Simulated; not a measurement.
Program: an electronic-structure code. Geometries: PBE0-D4/def2-TZVP. ΔE: electronic, gas phase. CCSD(T)/CBS adds triple-zeta CCSD(T) − MP2 to the extrapolated MP2 energy (def2 sets, frozen cores). Functionals use def2-TZVPP. B3LYP here is the variant with VWN-RPA as its local correlation; programs differ in this. Each species was taken in one conformer, which may not be the lowest.

Consider the redistribution: `CN([SiH2]O)[SiH2]Cl` + `CCO[SiH3]` → `CCO[SiH2]Cl` + `CN([SiH3])[SiH2]O`.

Q: Is it downhill or uphill in electronic energy at CCSD(T)/CBS, and by how much? (An estimate is asked.)

A: Computed: Downhill: ΔE = -4.7 kJ/mol.

Q: What do these levels give: PBE-D4, r2SCAN-D4, B3LYP-D4, B2PLYP, PBE, HF/def2-TZVPP, MP2/def2-TZVPP, SCS-MP2/def2-TZVPP, CCSD/def2-TZVPP, SCS-MP2/def2-QZVPP, HF/CBS(def2), MP2/CBS(def2)? (Estimate.)

A: Computed: PBE-D4 -4.4, r2SCAN-D4 -3.7, B3LYP-D4 -3.0, B2PLYP -6.0, PBE -6.8, HF/def2-TZVPP -5.4, MP2/def2-TZVPP -4.6, SCS-MP2/def2-TZVPP -4.7, CCSD/def2-TZVPP -5.1, SCS-MP2/def2-QZVPP -4.7, HF/CBS(def2) -5.7, MP2/CBS(def2) -4.3 kJ/mol.

Largest T1 diagnostic among the species: 0.011.

The D4 term adds +3.9 kJ/mol with B3LYP and +2.2 kJ/mol with PBE0; it sums over pairs of atoms, weighted by their polarisabilities, and B3LYP, whose exchange is more repulsive, gets the larger term.

Wall-clock times of runs on species here (12 to 14 atoms): PBE-D4/def2-TZVPP single point (4 runs), 2.3 to 7 s each on 2 to 4 threads, plus one NVIDIA H100 GPU for 2 of the runs; PBE0-D4/def2-TZVP vibrational analysis (2 runs), 2 to 5.1 min each on 4 threads. They ran on various AMD EPYC and Arm Neoverse processors. The hosts and some GPUs were shared, so the times are rough. The program was a development build.
